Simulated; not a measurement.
The numbers below are computed, except where a source is named.
Bk4+, configuration [Xe] 4f14 5d10 5f7 6s1.75 6p6 7p0.25 (fractional occupations, a model configuration). Code: a radial shooting solver on a logarithmic mesh with Libxc functionals. Model: scalar-relativistic Kohn-Sham, BLYP, spin-polarised, spherical densities, finite nucleus; open shells are filled with parallel spins first (spin-orbit coupling, left out, can overturn this in heavy ions); Fermi nuclear charge, rms radius 5.82 fm (estimated from 0.836 A^(1/3) + 0.57 fm).

Normalised radial functions P(r) = r R(r), r in bohr:

r,5d down,5f up,5f down
0.0007057,0.0000,0.0000,0.0000
0.0009718,0.0000,0.0000,0.0000
0.001328,0.0001,0.0000,0.0000
0.001814,0.0002,0.0000,0.0000
0.002498,0.0004,0.0000,0.0000
0.003412,0.0009,0.0000,0.0000
0.004699,0.0021,0.0000,0.0000
0.00642,0.0046,0.0000,0.0000
0.008771,0.0103,0.0001,0.0001
0.01208,0.0227,0.0004,0.0004
0.0165,0.0477,0.0011,0.0011
0.02254,0.0956,0.0033,0.0033
0.03104,0.1821,0.0096,0.0095
0.04241,0.3093,0.0255,0.0252
0.05794,0.4557,0.0623,0.0617
0.07979,0.5361,0.1401,0.1387
0.109,0.3971,0.2689,0.2662
0.1501,-0.0591,0.4349,0.4304
0.2051,-0.6004,0.5374,0.5314
0.2802,-0.7126,0.4333,0.4276
0.3858,-0.0442,0.0262,0.0235
0.5271,0.9166,-0.5351,-0.5319
0.7201,1.3279,-0.9549,-0.9427
0.9917,0.9661,-1.0106,-0.9951
1.355,0.4166,-0.7626,-0.7622
1.851,0.1041,-0.4279,-0.4467
2.549,0.0126,-0.1680,-0.1892
3.482,0.0007,-0.0438,-0.0549
4.795,0.0000,-0.0058,-0.0083
6.551,0.0000,-0.0003,-0.0006
8.95,0.0000,0.0000,0.0000

5d down: eigenvalue -166.62 eV, 2 radial nodes at r = 0.145, 0.391 bohr, <r> = 0.784 bohr, 90 % of the charge inside 1.14 bohr. 5f up: eigenvalue -50.889 eV, 1 radial node at r = 0.392 bohr, <r> = 1.10 bohr, 90 % of the charge inside 1.71 bohr. 5f down (empty): eigenvalue -46.405 eV, 1 radial node at r = 0.391 bohr, <r> = 1.12 bohr, 90 % of the charge inside 1.76 bohr.

Timing: the run behind this took 0.43 s on one thread (processor not recorded).
